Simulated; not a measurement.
Total energies of CH3ClGeZn (`Cl[CH]1[Zn][GeH2]1`).

```xyz
7

Cl    0.893    1.914    0.872
C     0.603    0.685   -0.338
Zn   -0.484    0.249   -1.984
Ge   -0.624   -0.893    0.139
H     1.578    0.275   -0.630
H    -1.897   -0.298    0.790
H    -0.069   -1.932    1.151
```

The species carries charge 0 and has multiplicity 1. For Zn the d shell is correlated and the shells below it are frozen. Correlated methods include outer-core shells of Ge, which these sets cover unevenly. Scalar relativity is left out up to krypton. All single points use the PBE0-D4/def2-TZVP geometry. Basis def2-TZVPP, the Gaussian-basis code of the program.

RPA on PBE orbitals: Hartree–Fock energy of these orbitals -4352.09859 Eh, correlation -1.63996 Eh (frozen core).

| functional | energy without D4 (Eh) | D4 term (kJ/mol) |
| --- | --- | --- |
| LDA (SPW92) | -4348.54756 | – |
| PBE | -4355.63166 | -18.2 |
| revPBE | -4356.08001 | -47.9 |
| BLYP | -4356.57183 | -39.4 |
| PBE0 | -4355.73540 | -15.4 |
| r2SCANh | -4356.34098 | -4.4 |
| HSE06 (plane-wave form) | -4355.72498 | -14.6 |
| BHLYP | -4356.34569 | -26.2 |
| B2PLYP | -4355.62886 | – |
| PBE-QIDH | -4355.06458 | – |

**Question.** Give the same for r2SCAN, B97M-V, B3LYP, r2SCAN0, CAM-B3LYP, LC-ωPBE, ωB97X-V, ωB97M-V. (Best estimate.)

**Answer.** The calculation gave: 
```tsv
functional	energy without D4 (Eh)	D4 term (kJ/mol)
r2SCAN	-4356.37080	-4.0
B97M-V	-4355.58765	–
B3LYP	-4356.55996	-29.9
r2SCAN0	-4356.29880	-4.9
CAM-B3LYP	-4356.65779	-16.0
LC-ωPBE	-4355.76866	–
ωB97X-V	-4355.99428	–
ωB97M-V	-4356.18029	–
```

B3LYP takes the VWN-RPA correlation (the form of Gaussian; ORCA's B3LYP/G). HSE06 is the plane-wave form, built on full-range PBE exchange. The double hybrids freeze the cores in their second-order part.

LC-ωPBE has ω = 0.4 bohr⁻¹.

Wall-clock times of runs on this molecule (7 atoms): LC-wPBE/def2-TZVPP single point, 2.7 s; PBE0-D4/def2-TZVPP single point, 3.5 s; B97M-V/def2-TZVPP single point, 8 s; wB97M-V/def2-TZVPP single point, 15 s; PBE0-D4/def2-TZVP relaxation, 33 s; PBE0-D4/def2-TZVP vibrational analysis, 1.8 min. They ran on 4 threads (processor not recorded). The program was a development build.
